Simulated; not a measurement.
`C[SiH2][SiH](F)F` + `C=N` → `C=N[SiH2]C` + `F[SiH2]F` at 500 K and 1 bar (cleavage of the Si–Si bond).

Computed with an electronic-structure code on PBE0-D4/def2-TZVP structures; ΔE is electronic, products minus reactants. CCSD(T)/CBS adds triple-zeta CCSD(T) − MP2 to the extrapolated MP2 energy (def2 sets, frozen cores). This one scheme is used for every species. Each species was taken in one conformer, which may not be the lowest.

```csv
species,CCSD(T)/CBS energy (Eh),H − E (kJ/mol),S (J/(mol·K))
`C[SiH2][SiH](F)F`,-819.54558,232.6,444.1
`C=N`,-94.52360,124.2,249.5
`C=N[SiH2]C`,-424.09492,263.9,380.9
`F[SiH2]F`,-489.99391,85.2,295.3
```

H − E and S are ideal-gas, rigid-rotor, harmonic terms from PBE0-D4/def2-TZVP, for one conformer and one mirror image of each species. 1 Eh = 2625.50 kJ/mol, R = 8.31446 J/(mol·K).

Question: By hand: ΔE, ΔH, ΔS and ΔG.

Answer: ΔE = (-424.09492) + (-489.99391) − (-819.54558) − (-94.52360) = -0.01965 Eh = -51.6 kJ/mol. Δ(H − E) = 263.9 + 85.2 − 232.6 − 124.2 = -7.7, so ΔH = -59.3 kJ/mol. ΔS = 380.9 + 295.3 − 444.1 − 249.5 = -17.4 J/(mol·K). ΔG = -59.3 − 500 × (-17.4)/1000 = -50.6 kJ/mol.

Question: By hand: the equilibrium constant, and the temperature at which ΔG would vanish if ΔH and ΔS stayed fixed.

Answer: log₁₀ K = −ΔG/(RT ln 10) = 5.3. ΔG = 0 at ΔH/ΔS = 3408 K, far beyond where these terms or the molecules hold.

ΔH outweighs TΔS. A doubt of 5 kJ/mol in ΔE shifts log₁₀ K by 0.5 here. Other conformers and mirror images would add mixing entropy, several J/(mol·K) or more a flexible species. Modes under 60 cm⁻¹, often nearly free rotors, make the harmonic entropy too high. These are equilibria of isolated gas molecules and say nothing of rates. Largest T1 diagnostic: 0.012 (customary marks: 0.02 for closed shells, 0.045 for open ones).

Wall times of runs on species here (5 to 11 atoms): PBE0-D4/def2-TZVP relaxation (4 runs), 2.6 to 20 s each; PBE0-D4/def2-TZVP vibrational analysis (4 runs), 4.1 s to 2 min each. They ran on 2 to 4 threads of AMD EPYC 9R45 or Arm Neoverse V2 (where recorded). Some hosts were shared with other jobs. The program was a development build.
